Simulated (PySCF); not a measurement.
Ionisation energy along the 17-electron series

Calculated with PySCF 2.14 and a two-component X2C-1e Hamiltonian (Gaussian nucleus, no Breit or QED terms), each ion in its own even-tempered basis scaled to its charge; GMP2 freezes 1s2 and drops the highest virtual spinors. Values in eV. NIST values: (m) measured, (s) semi-empirical, (t) theoretical.

```csv
ion,configuration,GHF (spin-free),GMP2 (spin-free),GHF (screened spin-orbit),GMP2 (screened spin-orbit),NIST
Es⁸²⁺,[Ne] 3s2 3p5,12138.9,12140.2,11753.4,11754.7,11740 ± 170 (t)
Md⁸⁴⁺,[Ne] 3s2 3p5,12744.4,12745.9,12321.2,12322.6,12310 ± 200 (t)
```

**Question.** Fill in the row of Fm⁸³⁺.

**Answer.** configuration: [Ne] 3s2 3p5; GHF (spin-free): 12439.5; GMP2 (spin-free): 12440.9; GHF (screened spin-orbit): 12035.5; GMP2 (screened spin-orbit): 12036.9; NIST: 12020 ± 190 (t).
